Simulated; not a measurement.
# A basis-limit estimate, worked out

An elementary step of C$_{4}$H$_{13}$AlO, closed shell (C₃H₉Al ([CH3][Al]([CH3])[CH3]) + CH₄O ([CH3][OH]) → C₃H₉AlO ([CH3][O][Al]([CH3])[CH3]) + CH₄; bonds formed: C2–H5; dative contacts that become bonds: Al1–O6; bonds broken: Al1–C2, H5–O6). “Start” is the structure reached by relaxing down from the saddle towards the reactants; PBE0-D4/def2-TZVP structures. The saddle:

```
19
angstrom
Al -0.2397 0.4791 -0.2199
C 1.7924 0.6175 0.4449
C -0.5037 1.5585 -1.8244
C -1.4786 0.5034 1.2967
H 1.1905 -0.6169 -0.1023
O 0.3409 -1.2656 -0.6137
C -0.0372 -2.4420 0.0714
H 2.2082 0.1446 1.3392
H 2.5959 0.7833 -0.2764
H 1.4893 1.6213 0.7843
H -1.4537 1.3157 -2.3124
H 0.2890 1.4030 -2.5617
H -0.5328 2.6286 -1.5946
H -2.4584 0.0987 1.0202
H -1.6544 1.5257 1.6479
H -1.1210 -0.0737 2.1549
H -1.0757 -2.6860 -0.1633
H 0.0511 -2.3237 1.1570
H 0.5981 -3.2713 -0.2477
```

Computed with an electronic-structure code (basis: def2-TZVPP and def2-QZVPP); correlated methods freeze the cores.

Energies in eV:

| quantity | saddle | start |
| --- | --- | --- |
| Hartree–Fock, triple zeta (X = 3) | -12950.04400 | -12951.26090 |
| Hartree–Fock, quadruple zeta (X = 4) | -12950.55772 | -12951.77107 |
| MP2 correlation, X = 3 | -29.35031 | -28.82749 |
| MP2 correlation, X = 4 | -31.28668 | -30.76350 |
| CCSD(T) correlation, X = 3 | -32.24476 | -31.80550 |

(1) Work out the barrier at the basis limit: extrapolate Hartree–Fock as E(X) = E∞ + A exp(−7.88 √X) and the MP2 correlation as E(X) = E∞ + B X^−2.97 (the exponents that Neese and Valeev fitted for def2-TZVPP and QZVPP), then add CCSD(T) − MP2 in triple zeta.

No T1 diagnostic of these runs exceeds 0.011.

Results:

(1) Each step is linear, so take the differences first (saddle − start): Hartree–Fock 1.21690 (X = 3) and 1.21335 (X = 4); MP2 correlation -0.52282 and -0.52318; CCSD(T) correlation -0.43926.
Two points give E∞ = E(4) + w [E(4) − E(3)], with w = 1/(exp(7.88 (2 − √3)) − 1) = 0.1377 for Hartree–Fock and w = 1/((4/3)^2.97 − 1) = 0.7407 for the correlation.
Hartree–Fock: 1.21335 + 0.1377 × (-0.00355) = 1.2129 eV.
MP2 correlation: -0.52318 + 0.7407 × (-0.00036) = -0.5234 eV.
CCSD(T) − MP2: -0.43926 − (-0.52282) = 0.0836 eV.
Sum: 1.2129 + (-0.5234) + 0.0836 = 0.7731 eV, or 17.83 kcal/mol. Plain CCSD(T) in triple zeta gives 0.7776 eV, so the larger basis shifts the result by -0.0045 eV.

The step is the kind of ligand exchange by which a precursor binds to a hydroxyl group, or is hydrolysed, in atomic layer deposition of oxides.

Labels in which every atom is bracketed show which atoms are joined, not bond orders.

For scale, one of the runs: CCSD(T)/def2-TZVPP, 379 basis functions, launched by `dft run in.yaml --threads 4 --pin off --events-out ev --progress --plain --max-ram 46080MiB --backend cuda --devices 0, --max-vram 37GiB`. The run took 9.5 s on 4 CPU threads of an AMD EPYC 7R13 and a share of one NVIDIA H100 (shared host), with 0.9 GiB of host memory at its peak.
